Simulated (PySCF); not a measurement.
Work out the structure from these simulated measurements.

Formula: C3H4ClN3.

| Quantity | Value |
| --- | --- |
| 13C NMR | chemical shifts (computed TMS as zero) by class: 147.4 (1 C), 137.4 (1 C), 42.0 (1 C) ppm [GIAO PBE0/pcSseg-1] |
| Triplet | lowest triplet excitation (Tamm–Dancoff): 4.65 eV [TDA PBE0/def2-SVPD] |
| NMR, other nuclei | isotropic shieldings of nuclei other than C and H, by class: -102 (1 N), -93 (1 N), 2 (1 N), 804 (1 Cl) ppm [GIAO PBE0/pcSseg-1] |
| UV, first state | lowest singlet excitation: 6.16 eV (201 nm, f = 0.165) [TDDFT PBE0/def2-SVPD] |
| Polarisability | 68.8 au [PBE0/def2-SVPD] |
| XPS | Cl2p3/2 206.8, C1s 291.4, C1s 292.6, C1s 292.7, N1s 405.8, N1s 405.9, N1s 408.1, Cl1s 2829.4 eV [ΔSCF SCAN, pcX-2 on the ionised atom, pcseg-1 elsewhere, spin-free X2C, 2p3/2 from a spin–orbit splitting computed afterwards within the 2p shell] |
| Rotational structure | rotational constants A, B, C: 7.032, 1.405, 1.179 GHz [GFN2-xTB] |

Electronic properties: PySCF, gas phase, density fitting. Levels stand in brackets. Isolated species at its GFN2-xTB geometry, gas phase. GFN2-xTB frequencies show an imaginary mode (35i cm⁻¹), so this geometry is no minimum at that level. NMR values are class means; diastereotopic atoms form classes of their own.

**Question.** What is the compound? Reason from the data.

**Answer.** Numbering: `[CH3:1][n:2]1[n:3][cH:4][c:5]([Cl:6])[n:7]1`. Its formula, C3H4ClN3, gives 3 degrees of unsaturation: 1 ring and 2 π bonds in the structure found (Kekulé form). 3 carbons fall into 3 classes; from least to most shielded: aromatic C–Cl carbon [C5] (147.4 ppm), aromatic CH next to a ring nitrogen [C4] (137.4 ppm), N-methyl carbon [C1] (42.0 ppm). The other shieldings belong to: -102 ppm, pyridine-type nitrogen [N3]; -93 ppm, pyridine-type nitrogen [N7]; 2 ppm, pyrrole-type nitrogen [N2]; 804 ppm, aryl chlorine [Cl6]. The core levels belong to: Cl2p3/2 206.8 eV, aryl chlorine [Cl6]; C1s 291.4 eV, aromatic CH next to a ring nitrogen [C4]; C1s 292.6 eV, N-methyl carbon [C1]; C1s 292.7 eV, aromatic C–Cl carbon [C5]; N1s 405.8 eV, pyridine-type nitrogen [N7]; N1s 405.9 eV, pyridine-type nitrogen [N3]; N1s 408.1 eV, pyrrole-type nitrogen [N2]; Cl1s 2829.4 eV, aryl chlorine [Cl6]. S1 is mainly HOMO→LUMO (weight 0.94); the largest Löwdin shares of the orbital it empties are 0.26 on the aryl chlorine, 0.21 on the aromatic C–Cl carbon, 0.19 on the pyrrole-type nitrogen and 0.15 on the aromatic CH next to a ring nitrogen, of the orbital it fills 0.25 on a pyridine-type nitrogen, 0.24 on a pyridine-type nitrogen, 0.21 on the pyrrole-type nitrogen and 0.10 on the aromatic C–Cl carbon. By its constants the optimised geometry is an asymmetric top. Structure: `Cn1ncc(Cl)n1`. Computed isomers that give other values at the same levels: `Cc1[nH]nnc1Cl` (13C chemical shifts (computed TMS as zero) by class: 143.6 (1 C), 135.4 (1 C), 10.1 (1 C) ppm); `Cn1nncc1Cl` (13C chemical shifts (computed TMS as zero) by class: 137.6 (1 C), 135.6 (1 C), 35.0 (1 C) ppm); `Cn1cnnc1Cl` (13C chemical shifts (computed TMS as zero) by class: 149.9 (1 C), 147.1 (1 C), 31.4 (1 C) ppm). The assignments are read from this structure; whether some other isomer fits the data as well wasn't checked.

Time and hardware: 6 timed runs behind this (inputs of 11 atoms) took 7.1 s to 3.4 min of wall time each (median 43 s), on one thread of AMD EPYC 9R45 (where recorded). Of these: PBE0/pcSseg-1 NMR shielding (4 runs), 7.1 to 48 s each; TDDFT PBE0/def2-SVPD, 63 s. Each time covers all that its run computed. Some hosts were shared with other jobs, which can slow a run.
